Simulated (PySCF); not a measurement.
Gas-phase equilibrium of 1 mol NF₃, 1.4 mol H₂O at 600 K and 0.00133 bar, among 26 species (NH, O₂, F₂, N₂, O, NO, F, HO₂, HOF, H₂O, H, FO, H₂O₂, O₃, HF, H₂, N₂H₂, NH₂OH, N, N₂O, NH₃, F₂O, NO₂, NF₃, NH₂, OH). Only gases are allowed; each row takes one source of thermochemistry for all species, and Cantera finds the minimum.

Energies from PySCF, thermal terms from the rigid-rotor harmonic-oscillator model, ideal gas at 1 bar. Table values come from the NASA 1993 polynomials. After a fit of one offset per element over all species, the range-separated, M06-2X, PBE0/def2-QZVP and CCSD(T)/def2-TZVPP enthalpies, where run, lie to one side of the table for NF₃ (-20 kJ/mol): a fault of the table's entry, another state or a shared error of the levels is possible; this was not checked at source. † marks an energy on the PBE0/def2-TZVP geometry and frequencies. MP2 and CCSD(T) freeze the core. Open shells (unrestricted) among the columns below: O₂ (multiplicity 3), F (multiplicity 2, electronic degeneracy 6); the rest are closed-shell singlets. Spin-orbit splitting is ignored; it lowers the true energy and changes the entropy of F. MP2 isn't extrapolated to the basis-set limit. CCSD(T) isn't extrapolated to the basis-set limit. The harmonic model lacks anharmonicity and excited electronic states, which grow with temperature; levels with a mode under 35 cm⁻¹ are left out.

Molecules larger than those listed are left out. Also missing: (HF)n, which can matter at low temperature or high pressure. Table species left out: FO2, HNO, HNO2, HNO3, H2F2, H3F3, H4F4, NF, NF2, NO3, N2H4.

With table thermochemistry: HF 0.69, O₂ 0.17, N₂ 0.12, F 0.00042, F₂ 0.012, NF₃ 0.0085.

**Question.** How far does the composition move with the other sources (CCSD(T)/def2-SVP†, MP2/def2-SVP†, PBE/def2-TZVP†, PBE0/def2-QZVP†, r2SCAN/def2-TZVP†, ωB97M-V/def2-TZVP†)?

**Answer.** 
| thermochemistry | x HF | x O₂ | x N₂ | x F | x F₂ | x NF₃ |
|---|---|---|---|---|---|---|
| table | 0.69 | 0.17 | 0.12 | 0.00042 | 0.012 | 0.0085 |
| CCSD(T)/def2-SVP† | 0.67 | 0.17 | 0.12 | 0.034 | 0.0069 | 3.8e-5 |
| MP2/def2-SVP† | 0.68 | 0.17 | 0.12 | 0.0084 | 0.019 | 0.00063 |
| PBE/def2-TZVP† | 0.69 | 0.17 | 0.12 | 9.0e-8 | 4.1e-5 | 0.017 |
| PBE0/def2-QZVP† | 0.69 | 0.17 | 0.12 | 0.00012 | 2.6e-5 | 0.016 |
| r2SCAN/def2-TZVP† | 0.69 | 0.17 | 0.12 | 2.0e-5 | 1.9e-5 | 0.017 |
| ωB97M-V/def2-TZVP† | 0.69 | 0.17 | 0.12 | 0.00014 | 0.00043 | 0.016 |
The most sensitive of these is F: it spans a factor of 10^5.6 over these rows; at this temperature one factor of ten is RT ln 10 = 11 kJ/mol.
